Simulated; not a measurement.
Reactions of `OB(O[SiH3])O[SiH3]`.

Calculated with an electronic-structure code (gas phase, PBE0-D4/def2-TZVP geometries, no zero-point term in ΔE). CCSD(T)/CBS is the MP2 limit (def2-TZVPP, def2-QZVPP) plus CCSD(T) − MP2 in def2-TZVPP, frozen cores. This one scheme is used for every species, atoms too. DFT in def2-TZVPP. B3LYP here is the variant with VWN-RPA as its local correlation; programs differ in this. No spin–orbit coupling; open shells (•) take unrestricted orbitals. Spin–orbit coupling would lower the free atoms: a little for B, O, Si. Elements past krypton have def2 core potentials. Bonds to Br, Cd, In are less sure, by a few kJ/mol each and by 10 to 20 or more in all where they break to atoms, as the def2 sets lack core-valence functions. Scalar relativity is left out up to krypton. Each species was taken in one conformer, which may not be the lowest.

| reaction | PBE0-D4 (kJ/mol) | B3LYP-D4 (kJ/mol) |
| --- | --- | --- |
| `OB(O[SiH3])O[SiH3]` + CH₄ → `CB(O[SiH3])O[SiH3]` + H₂O | 122 | 127 |
| `OB(O[SiH3])O[SiH3]` + HBr → `OB(Br)O[SiH3]` + `O[SiH3]` | 37 | 46 |
| `OB(O[SiH3])O[SiH3]` → B• + 7 H• + 3 O• + 2 Si• | 4927 | 4982 |
| `OB(O[SiH3])O[SiH3]` + `C[Si](O)(O)Br` → `C[Si](O)(Br)O[SiH3]` + `OB(O)O[SiH3]` | -27 | -27 |
| `OB(O[SiH3])O[SiH3]` + `C=NCS` → `C=NCS[SiH3]` + `OB(O)O[SiH3]` | 8 | 22 |
| `OB(O[SiH3])O[SiH3]` + `C#C[SiH](C)Cl` → `C#C[SiH]([SiH3])Cl` + `COB(O)O[SiH3]` | 180 | 191 |
| `OB(O[SiH3])O[SiH3]` + CH₃OH → `COB(O)O[SiH3]` + `O[SiH3]` | 3 | 5 |
| `OB(O[SiH3])O[SiH3]` + `[OH][In]([Cl])[O][SiH3]` → `[SiH3][O][In]([Cl])[O][SiH3]` + `OB(O)O[SiH3]` | -22 | -20 |
| `OB(O[SiH3])O[SiH3]` + H–F → `OB(F)O[SiH3]` + `O[SiH3]` | -22 | -22 |
| `OB(O[SiH3])O[SiH3]` + `[OH][Cd][Br]` → `OB(Br)O[SiH3]` + `[OH][Cd][O][SiH3]` | 161 | 161 |

(1) Give the CCSD(T)/CBS values in the same order. (An estimate is asked.)

Largest T1 diagnostic: 0.016, for `[OH][Cd][O][SiH3]`.

## Answers

(1) Computed: 120, 38, 5003, -30, 17, 197, 2, -25, -20, 157 kJ/mol.

Wall-clock times of runs on species here (2 to 15 atoms): PBE0-D4/def2-TZVPP single point (22 runs), 0.15 to 18 s each on 2 to 4 threads, plus one NVIDIA H100 GPU for 4 of the runs; PBE0-D4/def2-TZVP vibrational analysis (16 runs), 0.8 s to 4.5 min each on 2 to 4 threads, plus one NVIDIA H100 GPU for 2 of the runs. They ran on various AMD EPYC, Arm Neoverse and Intel Xeon processors (where recorded). Some hosts and some GPUs were shared, so the times are rough. The program was a development build.
